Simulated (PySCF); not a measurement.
A TDDFT job was run through a driver script with this input:

```
{"job": {"kind": "uv", "xc": "PBE0", "basis": "def2-SVPD", "nstates": 8, "ntriplets": 3}, "charge": 0, "multiplicity": 1}
C     -1.695223     0.705516    -1.380257
C     -2.476261    -0.053862    -0.620929
Si    -1.481586    -0.890136     0.729095
N     -0.046716    -0.113449     0.125133
C      1.197033    -0.224613     0.618920
C      2.060171    -0.698214     1.475384
C      2.605533     0.237263     0.427154
C     -0.245714     0.743829    -1.029066
H     -2.024475     1.294143    -2.224800
H     -3.534937    -0.145511    -0.794692
H     -1.392594    -2.350504     0.634163
H     -1.796672    -0.467557     2.097098
H      2.311156    -1.295992     2.312673
H      3.197050    -0.153537    -0.398678
H      2.884177     1.254294     0.696467
H      0.364686     0.398226    -1.874327
H      0.067374     1.772136    -0.803247
```

The program printed:

```
coarse grid: 14784 points
cycle   1  E = -577.3303344959  dE =  1.326e+00  |g| = 4.246e-01  |ddm| = 7.189e+00
cycle   2  E = -577.3154986769  dE =  1.484e-02  |g| = 4.912e-01  |ddm| = 1.810e+00
cycle   3  E = -577.3782496697  dE = -6.275e-02  |g| = 9.230e-02  |ddm| = 1.007e+00
cycle   4  E = -577.3798818024  dE = -1.632e-03  |g| = 4.868e-02  |ddm| = 2.332e-01
cycle   5  E = -577.3804673751  dE = -5.856e-04  |g| = 8.965e-03  |ddm| = 8.648e-02
cycle   6  E = -577.3804827138  dE = -1.534e-05  |g| = 4.015e-03  |ddm| = 2.137e-02
cycle   7  E = -577.3804865292  dE = -3.815e-06  |g| = 7.459e-04  |ddm| = 7.189e-03
final grid: 138520 points
cycle   8  E = -577.4562256426  dE = -3.195e-05  |g| = 7.099e-03  |ddm| = 1.373e-01
cycle   9  E = -577.4562199288  dE =  5.714e-06  |g| = 8.564e-03  |ddm| = 2.741e-02
cycle  10  E = -577.4562390604  dE = -1.913e-05  |g| = 1.364e-03  |ddm| = 1.682e-02
cycle  11  E = -577.4562395179  dE = -4.575e-07  |g| = 2.709e-04  |ddm| = 2.708e-03
cycle  12  E = -577.4562395335  dE = -1.561e-08  |g| = 1.070e-04  |ddm| = 7.556e-04
cycle  13  E = -577.4562395361  dE = -2.547e-09  |g| = 3.365e-05  |ddm| = 2.221e-04
cycle  14  E = -577.4562395363  dE = -2.567e-10  |g| = 1.105e-05  |ddm| = 8.236e-05
converged SCF energy = -577.4562395363

Static polarisability (au): isotropic 99.423, principal 70.919 106.613 120.738

Singlet excitations
state   eV       nm        f      main configurations
  1   4.4017    281.7   0.01839   H->L 0.99
  2   4.8687    254.7   0.00107   H->L+1 0.96
  3   5.2131    237.8   0.00358   H->L+2 0.94
  4   5.8771    211.0   0.23411   H->L+3 0.96
  5   5.9825    207.2   0.01114   H->L+4 0.93
  6   6.0687    204.3   0.00318   H->L+5 0.91
  7   6.2762    197.5   0.00065   H->L+6 0.86
  8   6.6690    185.9   0.00028   H->L+7 0.62, H->L+8 0.23, H->L+6 0.10

Triplet excitations (Tamm-Dancoff, eV): 4.0214 4.2995 4.3731
```

Level of theory: TDDFT PBE0/def2-SVPD, vertical, gas phase, core orbitals frozen in the response in PySCF. One conformer (not necessarily the lowest) at the GFN2-xTB geometry, without solvent, vibrations or thermal averaging.

Problem. Which orbital energies lie behind H and L?

Solution. HOMO -5.68 eV and LUMO -0.36 eV, a gap of 5.32 eV; state 1 differs from that by -0.91 eV.

Problem. How many basis functions and electrons does this run hold?

Solution. 236 basis functions for 66 electrons in 33 doubly occupied orbitals.

Problem. Give the energy of state 6 in hartree, cm⁻¹ and kJ/mol.

Solution. 0.22302 hartree, 48947 cm⁻¹, 585.5 kJ/mol.

Problem. How much of the mean polarisability do the listed states account for?

Solution. The sum over states Σ f/ΔE² (ΔE in hartree) gives 6.16 au, 6% of the total; the rest comes from higher roots of the same response equations.

Problem. What is the polarisability anisotropy, √(½[(α1 − α2)² + (α2 − α3)² + (α3 − α1)²])?

Solution. 44.47 au.

Problem. Write the structure that the coordinates describe.

Solution. `C1=C(C1)N1[SiH2]C=CC1` (C6H9NSi), point group Cs.

The SCF starts on a coarse grid; the energy jumps when the final grid takes over, and dE counts afresh there. H and L stand for HOMO and LUMO.

Time: 75 s wall; peak memory 0.94 GiB. Hardware: one thread, Arm Neoverse V1 (aarch64), shared host.
